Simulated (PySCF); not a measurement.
OSn, triplet, at a GFN2-xTB geometry (such geometries of metal compounds can be far from the true shape) (the spin is typed, not shown lowest) (all electrons, no relativity).

Here is a job for PySCF.
```python
from pyscf import gto, scf, dft

mol = gto.Mole()
mol.atom = '''
    Sn   -0.000000   -0.000000   -0.264107
    O     0.000000    0.000000    1.650670
'''
mol.basis = 'sto-3g'
mol.charge = 0
mol.spin = 2
mol.verbose = 4
mol.build()

mf = dft.UKS(mol)
mf.xc = 'b3lyp'
mf.kernel()
```

**Question.** What is the computed Mulliken (on the basis functions themselves) charges in atom order (B3LYP/STO-3G in PySCF)?

**Answer.** Sn1 0.25, O2 -0.25

**Question.** Give the dipole moment at the level B3LYP/STO-3G.

**Answer.** 1.49 D

These values belong to the state on which the SCF converged, which isn't shown to be the lowest.
